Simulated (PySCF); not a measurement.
Ga(Cp) (C5H5Ga), SMILES [Ga+].c1cc[cH-]c1 (of its parts, which are bonded in the computed structure), neutral, multiplicity 1. Atoms are numbered in the order given.

```xyz
11

Ga     0.0000     0.0000    -1.1223
C     -0.7113     0.9791     0.9931
C      0.7113     0.9791     0.9931
C      1.1510    -0.3740     0.9931
C      0.0000    -1.2102     0.9931
C     -1.1510    -0.3740     0.9931
H     -1.3516     1.8604     0.9993
H      1.3516     1.8604     0.9993
H      2.1870    -0.7106     0.9993
H      0.0000    -2.2995     0.9993
H     -2.1870    -0.7106     0.9993
```

Geometry optimised at TPSSh-D3(BJ)/def2-SVP. The isomer is the one that the SMILES or the coordinates give; other isomers of the formula were not compared.

Two levels are set side by side: PBE/pcSseg-1 (PySCF) and B3LYP/pcSseg-1 (PySCF). GIAO shifts against TMS (¹H), TMS (¹³C) at the same level; non-relativistic, no solvent, atoms listed together averaged. Differences are taken from unrounded values.

```json
[
 {"quantity": "δ(¹³C) of C2, C3, C4, C5, C6 (ppm)", "B3LYP": "114.8"},
 {"quantity": "δ(¹H) of H7, H8, H9, H10, H11 (ppm)", "B3LYP": "6.36"}
]
```

### Question
What does PBE give, and how far is it from B3LYP? (Estimate from the structure and the level; the computed values follow.)

### Answer

```tsv
quantity	PBE	PBE minus B3LYP
δ(¹³C) of C2, C3, C4, C5, C6 (ppm)	113.2	-1.6
δ(¹H) of H7, H8, H9, H10, H11 (ppm)	6.40	0.05
```

Here PBE gives about what the other level gives.

Rough cost on one machine, each run with all the roots and properties that it gave: B3LYP against PBE within a factor of 2.
